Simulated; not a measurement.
As5+, 28 electrons, occupied as [Ar] 3d10. Calculated with a radial shooting solver on a logarithmic mesh with Libxc functionals: scalar-relativistic Kohn-Sham, exchange-only LDA, spin-unpolarised, spherical densities, finite nucleus; Fermi nuclear charge, rms radius 4.0968 fm.

Normalised radial functions P(r) = r R(r), r in bohr:

```
   r/bohr * 3s, o 3d, + 4p (the largest magnitude, 1.44, reaches the edge; | marks zero, & curves that meet)
 0.002935                             &  *
 0.003791                             &  *
 0.004936                             &   *
 0.006428                             &    *
  0.00837                             &     *
  0.01081                             &      *
  0.01408                             &       *
  0.01833                             o+      *
  0.02368                             o+      *
  0.03083                             o +     *
  0.04015                             o +   *
  0.05186                             |o*+
  0.06753                          *  | o +
  0.08794                    *        |  o +
   0.1145                *            |    &
   0.1479              *              |   +   o
   0.1926                   *         |+          o
   0.2508                           + |*              o
    0.324                       +     |             *     o
   0.4218                     +       |                      o*
   0.5493                      +      |                     o    *
   0.7096                           + |                   o *
   0.9239                             |     +      * o
    1.203                             |     *  o   +
    1.567                             | *  o          +
    2.024                             * o           +
    2.635                             *o       +
    3.431                             &   +
    4.432                             &+
    5.771                             &
```

3s: eigenvalue -254.60 eV, 2 radial nodes at r = 0.0588, 0.248 bohr, <r> = 0.599 bohr, 90 % of the charge inside 0.894 bohr. 3d: eigenvalue -105.50 eV, 0 radial nodes, <r> = 0.662 bohr, 90 % of the charge inside 1.10 bohr. 4p (empty): eigenvalue -55.382 eV, 2 radial nodes at r = 0.216, 0.760 bohr, <r> = 1.79 bohr, 90 % of the charge inside 2.61 bohr.

The run behind this took 6.7 s (wall time) on one thread (processor not recorded).
